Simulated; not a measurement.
The numbers below are computed, except where a source is named.
All-electron atom: N4+ in [He] 2s0.5 2p0.5 (fractional occupations, a model configuration).

Level of theory: Dirac Kohn-Sham, BLYP, spin-unpolarised, spherical densities, point nucleus; open shells fill j = l - 1/2 first (a radial shooting solver on a logarithmic mesh with Libxc functionals).

Energy parts (eV):
part                     energy
total                 -1311.152
kinetic                1310.753
electron-nucleus      -2799.342
Hartree                 304.691
exchange-correlation   -127.254

Orbitals (lengths in bohr, moments of r in powers of bohr; r(max) is where P^2 peaks; r(90%) holds 90 % of the orbital's charge):
orbital  occ.  eigenvalue (eV)  r(max)    <r^4>  r(90%)
1s1/2       2        -479.4423  0.1478  0.01289   0.409
2s1/2     0.5         -87.0201  0.8920    2.913    1.63
2p1/2     0.5         -77.0747  0.7574    2.474    1.56
2p3/2       0         -77.0310  0.7580    2.479    1.56
3s1/2       0         -33.7831   2.424    79.60    3.69

The highest occupied level is 2p1/2 at -77.075 eV. The density falls to 0.001 e/bohr^3 at r = 2.15 bohr.

Time and hardware: the run behind this took 0.05 s (wall time) on one thread (processor not recorded).
